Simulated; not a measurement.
Species: the carbon ion C3+. Configuration: [He] 2s1. Calculated with a radial shooting solver on a logarithmic mesh with Libxc functionals: non-relativistic Kohn-Sham, LB94 model potential, spin-polarised, spherical densities, point nucleus; open shells are filled with parallel spins first.

Normalised radial functions P(r) = r R(r), r in bohr:

r	1s down
0.01022	0.2653
0.01249	0.3196
0.01513	0.3812
0.01848	0.4564
0.02257	0.5440
0.02757	0.6449
0.03367	0.7596
0.04113	0.8875
0.04983	1.0212
0.06086	1.1684
0.07434	1.3181
0.0908	1.4616
0.1109	1.5876
0.1355	1.6817
0.1641	1.7277
0.2005	1.7151
0.2448	1.6300
0.2991	1.4697
0.3653	1.2434
0.4461	0.9736
0.5406	0.7048
0.6603	0.4502
0.8064	0.2507
0.985	0.1181
1.203	0.0454
1.458	0.0144
1.78	0.0032
2.175	0.0005
2.656	0.0001
3.244	0.0000
3.963	0.0000

1s down: eigenvalue -355.09 eV, 0 radial nodes, <r> = 0.270 bohr, 90 % of the charge inside 0.483 bohr.

Time and hardware: the calculation behind this took 0.53 s on one thread (processor not recorded).
